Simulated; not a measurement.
Consider the formal exchange of groups at a B–O bond: `BOCC` + `C=C1CC1` → `BC=C1CC1` + `CCO`.

Gas-phase electronic energies from the program, PBE0-D4/def2-TZVP geometries. CCSD(T)/CBS adds triple-zeta CCSD(T) − MP2 to the extrapolated MP2 energy (def2 sets, frozen cores). Functionals use def2-TZVPP. B3LYP here is the variant with VWN-RPA as its local correlation; programs differ in this. One conformer a species, not always the lowest.

Question: Is it downhill or uphill in electronic energy at CCSD(T)/CBS, and by how much? (An estimate is asked.)

Answer: the program gave: Uphill: ΔE = +119.3 kJ/mol.

Question: What do these levels give: r2SCAN-D4, ωB97X-V, PBE, r2SCAN, PBE0, B3LYP, CCSD/def2-TZVPP, CCSD(T)/def2-TZVPP, HF/def2-QZVPP, MP2/def2-QZVPP, SCS-MP2/def2-QZVPP, CCSD/CBS(def2)? (Best estimate.)

Answer: Computed: r2SCAN-D4 116.3, ωB97X-V 119.1, PBE 115.0, r2SCAN 116.5, PBE0 114.1, B3LYP 120.9, CCSD/def2-TZVPP 121.3, CCSD(T)/def2-TZVPP 121.2, HF/def2-QZVPP 120.2, MP2/def2-QZVPP 118.4, SCS-MP2/def2-QZVPP 120.3, CCSD/CBS(def2) 119.4 kJ/mol.

Largest T1 diagnostic among the species: 0.013.

Wall-clock times of runs on species here (9 to 12 atoms): PBE0-D4/def2-TZVPP single point (4 runs), 1.4 to 2.2 s each; PBE0-D4/def2-TZVP vibrational analysis (3 runs), 63 to 76 s each. They ran on 2 to 4 threads of Arm Neoverse V1 or Arm Neoverse V2 (where recorded). Some hosts were shared, and the program was a development build.
